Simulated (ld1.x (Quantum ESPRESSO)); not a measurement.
**Transferability test, TM potential for molybdenum**

```
Element                 : Mo
Generator               : ld1.x (Quantum ESPRESSO) 7.5
Type                    : norm-conserving Troullier–Martins (Kleinman–Bylander form)
Functional              : BP86
Relativity              : fully relativistic
Frozen core             : [Ar] 3d10
Valence charge          : 14
Reference configuration : 4s2 4p6 4d5 5s1 5p0
Partial waves           : 4s (bound): rc 1.80 bohr; 4p (bound): rc 1.55 bohr; 4d (bound): rc 2.35 bohr
Local potential         : all-electron potential smoothed inside 1.45 bohr (lloc = -1)
Core correction         : Bessel-smoothed model core, default radius (core density twice the valence density)
```

Open shells are filled in proportion to 2j + 1 (rel_dist='average').

Occupied shells without a wave of their own: 5s. They enter only through the test configuration that unscreens the potential, and ld1.x also counts them in the model core charge.

Energies are relative to the spin-unpolarised reference configuration 4s2 4p6 4d5 5s1 5p0; without spin polarisation the order of configurations can differ from experiment.

ld1.x takes every shell without a wave as core, so the model core holds the 5s electrons as well and exchange and correlation see them twice. This cancels in the reference configuration, but the file is broken for other ones, and its errors say nothing about a proper core correction.

| valence configuration | charge | ΔE all-electron (eV) | error AE − PS (meV) |
| --- | --- | --- | --- |
| 4s2 4p6 4d5 5s0 5p0 | +1 | 7.081 | -1158 |
| 4s2 4p6 4d4 5s0 5p0 | +2 | 22.663 | -1905 |
| 4s2 4p6 4d3 5s0 5p0 | +3 | 49.491 | -2780 |
| 4s2 4p6 4d5 5s0 5p1 | 0 | 3.192 | -872 |
| 4s2 4p6 4d6 5s0 5p0 | 0 | 0.804 | -666 |
| 4s2 4p5 4d5 5s1 5p0 | +1 | 44.147 | -6.2 |
| 4s2 4p6 4d2 5s0 5p0 | +4 | 89.049 | -3681 |

These tests converged, but a pseudo level misses the all-electron one widely, so the file describes the atom poorly there or has found another state: 4s2 4p6 4d4 5s0 5p0: empty 5s by 2.5 eV; 4s2 4p6 4d3 5s0 5p0: empty 5s by 3.7 eV (a node warning on the way); 4s2 4p6 4d2 5s0 5p0: empty 5s by 5.2 eV.

A Bessel basis up to 400 Ry misses an occupied level by 0.03 Ry, so cutoffs and ghosts were not judged. The potential misses its own reference levels by up to 0.8 eV.

Run time: the run behind this needed 1.8 s of wall time on one thread (processor not recorded).
